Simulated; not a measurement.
Ni2+, 26 electrons, occupied as [Ar] 3d(up 5, down 3). All-electron calculation, scalar-relativistic Kohn-Sham, PBE, spin-polarised, spherical densities, finite nucleus; Fermi nuclear charge, rms radius 3.7757 fm. Program: a radial shooting solver on a logarithmic mesh with Libxc functionals.

Normalised radial functions P(r) = r R(r), r in bohr:

r,3s down,3p down
0.002272,0.0779,0.0014
0.002911,0.0975,0.0023
0.003701,0.1205,0.0036
0.004743,0.1489,0.0057
0.006029,0.1814,0.0089
0.007665,0.2184,0.0139
0.009822,0.2608,0.0218
0.01249,0.3037,0.0337
0.01587,0.3448,0.0514
0.02034,0.3789,0.0787
0.02586,0.3945,0.1170
0.03314,0.3798,0.1724
0.04212,0.3212,0.2445
0.05355,0.2059,0.3352
0.06862,0.0212,0.4432
0.08724,-0.2096,0.5473
0.1109,-0.4535,0.6238
0.1421,-0.6456,0.6310
0.1807,-0.6804,0.5211
0.2315,-0.4780,0.2523
0.2943,-0.0424,-0.1473
0.3741,0.5271,-0.6095
0.4794,1.0496,-1.0175
0.6095,1.2904,-1.2116
0.781,1.1896,-1.1463
0.9929,0.8596,-0.8870
1.262,0.4880,-0.5628
1.617,0.2060,-0.2804
2.056,0.0652,-0.1105
2.614,0.0141,-0.0319
3.35,0.0018,-0.0059

3s down: eigenvalue -129.47 eV, 2 radial nodes at r = 0.0703, 0.300 bohr, <r> = 0.741 bohr, 90 % of the charge inside 1.11 bohr. 3p down: eigenvalue -89.852 eV, 1 radial node at r = 0.271 bohr, <r> = 0.780 bohr, 90 % of the charge inside 1.21 bohr.

The run behind this took 0.17 s on one thread (processor not recorded).
